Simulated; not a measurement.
All-electron atom: the europium ion Eu+ in [Xe] 4f7 6s1. All-electron calculation, scalar-relativistic Kohn-Sham, BLYP, spin-unpolarised, spherical densities, finite nucleus; Fermi nuclear charge, rms radius 5.1115 fm. Program: a radial shooting solver on a logarithmic mesh with Libxc functionals.

Unscreened Slater integrals over Kohn-Sham orbitals (hartree). Empty in this configuration: 5d.

integral      value
F0(6s,6s)   0.23465
F0(6s,4f)   0.30390
G3(6s,4f)  0.013219
F0(6s,5p)   0.29121
G1(6s,5p)  0.023257
F0(6s,5s)   0.29604
G0(6s,5s)  0.012237
F0(6s,5d)   0.26242
G2(6s,5d)  0.092037
F0(4f,4f)   0.98258
F2(4f,4f)   0.44923
F4(4f,4f)   0.27861
F6(4f,4f)   0.19955
F0(4f,5p)   0.65279
F2(4f,5p)   0.23263
G2(4f,5p)   0.13449
G4(4f,5p)   0.10051
F0(4f,5s)   0.73785
G3(4f,5s)   0.15214
F0(4f,5d)   0.41997
F2(4f,5d)  0.099453
F4(4f,5d)  0.048784
G1(4f,5d)  0.057859
G3(4f,5d)  0.041831
G5(4f,5d)  0.030691
F0(5p,5p)   0.55358
F2(5p,5p)   0.29674
F0(5p,5s)   0.59581
G1(5p,5s)   0.39569
F0(5p,5d)   0.39276
F2(5p,5d)   0.17171
G1(5p,5d)   0.19094
G3(5p,5d)   0.11606
F0(5s,5s)   0.65196
F0(5s,5d)   0.40585
G2(5s,5d)   0.11191
F0(5d,5d)   0.32098
F2(5d,5d)   0.16004
F4(5d,5d)   0.10308

Derived for the open shells (J is the average intra-shell exchange parameter used in DFT+U). 4f: F4/F2 = 0.620, F6/F2 = 0.444, J = (286 F2 + 195 F4 + 250 F6)/6435 = 0.03616 hartree.

Run time: the run behind this took 0.17 s of wall time on one thread (processor not recorded).
